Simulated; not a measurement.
Born–Oppenheimer molecular dynamics of CH5B2N (9 atoms, charge 0, multiplicity 1). It starts from a relaxed structure.

All numbers below come from an electronic-structure code, RKS PBE0/STO-3G.

```yaml
ensemble: NVT, Nosé–Hoover chain
time_step: 0.5 fs
steps_asked: 170
set_temperature: 400 K
thermostat: time constant 300 fs, chain length 3
masses: H 10 u
seed: 23172
```

First frame:

```xyz
9
Properties=species:S:1:pos:R:3
N -0.593 1.250 -0.912
B 0.142 0.282 -0.281
B 1.204 -0.821 0.034
C -0.086 -0.818 0.845
H -0.353 1.635 -1.845
H -1.454 1.686 -0.527
H 2.309 -1.114 0.262
H -1.003 -1.296 0.467
H -0.077 -0.851 1.940
```

(1) How far do the bonds stretch over the last three quarters of this one trajectory? (Pairs bonded in most of those frames.)

Answers

(1) 
```tsv
bond	mean (Å)	spread (Å)	shortest	longest
N1–B2	1.371	0.013	1.35	1.39
N1–H5	1.037	0.017	1.01	1.07
N1–H6	1.040	0.014	1.01	1.06
B2–B3	1.538	0.020	1.50	1.57
B2–C4	1.620	0.024	1.58	1.66
B3–C4	1.519	0.042	1.44	1.58
B3–H7	1.164	0.020	1.14	1.21
C4–H8	1.100	0.029	1.05	1.15
C4–H9	1.097	0.024	1.06	1.14
```

Mean temperature of the second half: 191 K. The conserved energy stayed within 0.058 meV per atom of its start (net change 0.036 meV per atom), so the integration is sound. The mean temperature of the second half is 52 % below the set value. A run of 0.085 ps of so small a system gives no equilibrium averages. Limits of this set-up: minimal basis.

The run took 5.7 min on 1 thread of Intel(R) Xeon(R) Platinum 8259CL CPU @ 2.50GHz (Skylake/Cascade Lake) (shared host), peak memory 0.1 GiB.
